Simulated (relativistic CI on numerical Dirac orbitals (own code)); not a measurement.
**Level scheme of Fl XLVIII**

Computed by Dirac-Coulomb-Breit CI, KLI orbitals optimised for each configuration, QED by a radiative potential, unscaled Slater integrals (own radial code, finite nucleus).

Configurations in the expansion (outside the closed core [Kr] 4d10): 4f¹⁴5s²5p⁵, 4f¹⁴5s²5p⁴5d, 4f¹⁴5s5p⁶, 4f¹⁴5s²5p⁴5f, 4f¹⁴5s5p⁵5d, 4f¹⁴5s²5p⁴5g, 4f¹⁴5s5p⁵5f, 4f¹⁴5s²5p³5d5f, 4f¹⁴5s5p⁵5g, 4f¹⁴5s²5p⁴6s, 4f¹³5s²5p⁶, 4f¹⁴5s5p⁴5d², 4f¹⁴5p⁶5d, 4f¹⁴5s²5p⁴6p, 4f¹⁴5p⁶5f, 4f¹⁴5s²5p³5f6s, 4f¹⁴5s5p⁴5d6s, 4f¹⁴5s²5p⁴6d, 4f¹⁴5p⁶6s, 4f¹⁴5s5p⁵6s, 4f¹³5s²5p⁵5d, 4f¹⁴5s²5p³5f5g, 4f¹⁴5s5p⁴5d5g, 4f¹⁴5p⁶5g, 4f¹⁴5p⁵5d², 4f¹⁴5p⁴5d³, 4f¹⁴5p⁴5d²5f, 4f¹⁴5p⁴5d²5g, 4f¹⁴5s²5p³5d6s, 4f¹⁴5s²5p²5d²6s, 4f¹⁴5s²5p²5d5f6s, 4f¹⁴5s5p³5d²6s, 4f¹⁴5s²5p²5d5g6s, 4f¹⁴5s5p³5d5f6s, 4f¹⁴5s²5p³6s², 4f¹⁴5s²5p²5d6s², 4f¹⁴5s²5p²5f6s², 4f¹⁴5s5p³5d6s², 4f¹⁴5s²5p²5g6s², 4f¹⁴5s5p³5f6s². Double excitations out of closed p, d and f shells are left out; levels of such configurations are missing from the list, as are those of other unlisted configurations, and high levels can miss mixing partners. These lack a partner that the ground configuration has and come out too high: 4f¹⁴5s²5p⁴6s, 4f¹³5s²5p⁶, 4f¹⁴5s²5p⁴6p, 4f¹⁴5s²5p⁴6d, 4f¹³5s²5p⁵5d.

The lowest level is 4f¹⁴5s²5p⁵ ²P°3/2, with 100 % of that term; Hund's rules for 4f¹⁴5s²5p⁵ give ²P° with J = 3/2, in agreement.

| No. | Configuration | Term | J | E (Ry) | % | Lifetime (s) |
| --- | --- | --- | --- | --- | --- | --- |
| 1 | 4f¹⁴5s²5p⁵ | ²P° | 3/2 | 0.0000 | 100 |  |
| 2 | 5p⁴(3P)5d | ⁴D | 3/2 | 12.3994 | 33 | 1.05e-10 |
| 3 | 5p⁴(3P)5d | ⁴D | 5/2 | 12.6344 | 35 | 4.94e-11 |
| 4 | 5p⁴(3P)5d | ⁴P | 1/2 | 12.6565 | 51 | 9.58e-12 |
| 5 | 5p⁴(3P)5d | ²F | 7/2 | 12.7387 | 37 | 5.42e-03 |
| 6 | 5p⁴(1S)5d | ²D | 3/2 | 13.3631 | 67 | 8.58e-11 |
| 7 | 5p⁴(1D)5d | ²F | 7/2 | 15.9816 | 49 | 1.67e-06 |
| 8 | 5p⁴(3P)5d | ⁴F | 9/2 | 16.0542 | 67 | 1.89e-06 |
| 9 | 5p⁴(3P)5d | ²P | 1/2 | 16.3755 | 60 | 2.04e-12 |
| 10 | 5p⁴(1S)5d | ²D | 5/2 | 16.9433 | 55 | 1.12e-10 |
| 11 | 5p⁴(3P)5d | ²P | 3/2 | 17.3850 | 44 | 5.82e-13 |
| 12 | 5p⁴(3P)5d | ²D | 5/2 | 17.6760 | 62 | 4.08e-13 |
| 13 | 4f¹⁴5s²5p⁵ | ²P° | 1/2 | 21.8502 | 100 | 2.55e-09 |
| 14 | 4f¹⁴5s5p⁶ | ²S | 1/2 | 30.8036 | 92 | 1.87e-13 |
| 15 | 5p⁴(1D)5f | ²F° | 5/2 | 32.5098 | 42 | 6.18e-13 |
| 16 | 5p⁴(1D)5f | ²D° | 3/2 | 32.6241 | 39 | 6.17e-13 |
| 17 | 5p⁴(3P)5f | ⁴F° | 7/2 | 32.7402 | 39 | 5.79e-13 |
| 18 | 5p⁴(3P)5f | ⁴D° | 1/2 | 32.8231 | 67 | 6.18e-13 |
| 19 | 5p⁴(3P)5f | ²G° | 9/2 | 32.8602 | 36 | 5.20e-13 |
| 20 | 5p⁴(1S)5f | ²F° | 5/2 | 33.4440 | 60 | 5.69e-13 |
| 21 | 5p⁴(1D)5f | ²G° | 9/2 | 33.6069 | 50 | 7.59e-13 |
| 22 | 5p⁴(3P)5f | ⁴G° | 11/2 | 33.6822 | 67 | 7.15e-13 |
| 23 | 5p⁴(3P)5d | ⁴D | 1/2 | 33.9356 | 81 | 7.12e-12 |
| 24 | 5p⁴(3P)5f | ²D° | 3/2 | 33.9677 | 48 | 8.60e-13 |
| 25 | 5p⁴(3P)5f | ²F° | 7/2 | 34.2517 | 58 | 8.27e-13 |
| 26 | 5p⁴(3P)5d | ⁴F | 3/2 | 34.2738 | 35 | 3.89e-11 |
| 27 | 5p⁴(3P)5f | ²D° | 5/2 | 34.3860 | 48 | 8.25e-13 |
| 28 | 5p⁴(3P)5d | ⁴F | 5/2 | 34.4829 | 50 | 4.40e-12 |
| 29 | 5p⁴(1S)5f | ²F° | 7/2 | 34.5403 | 64 | 7.69e-13 |
| 30 | 5p⁴(1D)5d | ²G | 7/2 | 34.5567 | 59 | 4.54e-09 |

Energies count from the lowest computed level; ° marks odd parity; lifetimes are radiative, by E1, M1, E2, M2, E3 decay to levels of this space only. Percentages are summed over parent terms; the parents shown are those of the largest component, closed shells are left out there.

The mean weight of the leading LS term, summed over parents, in these 30 levels is 56 %, and that of the leading jj configuration (from the same eigenvectors) 98 %, so jj coupling describes them better and the LS labels are nominal.

At this charge energies of transitions that change n are usually good to better than 1 %, and those within a shell (Δn = 0) to a few per cent.

LS names give the leading component of a level, which can be under half, so a name can repeat, a term be missing and a line seem to break the LS rules.

Time and hardware: the calculation behind this took 12 s (wall time) on one thread of Arm Neoverse V2. The host was shared, so the time is rough.
